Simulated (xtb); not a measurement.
Si(F)(Cl)2(OMe) (CH₃Cl₂FOSi), SMILES Cl[Si](OC)(F)Cl. All values are semi-empirical tight-binding results from xtb (GFN2-xTB unless named), good for trends rather than for accurate numbers. Geometry: GFN2-xTB. The values are those of a single conformer.

```json
{
  "orbital_gap": "7.68 eV",
  "dipole_moment": "2.70 D",
  "zero_point_energy": "29.7 kcal/mol",
  "G − E(el) at 298.15 K (modified RRHO)": "7.9 kcal/mol",
  "static polarisability (D4 model)": "80.5 bohr³",
  "solvation energy, GFN2-xTB/ALPB(water)": "-0.9 kcal/mol",
  "solvation energy, GFN2-xTB/ALPB(chcl3)": "-4.1 kcal/mol"
}
```
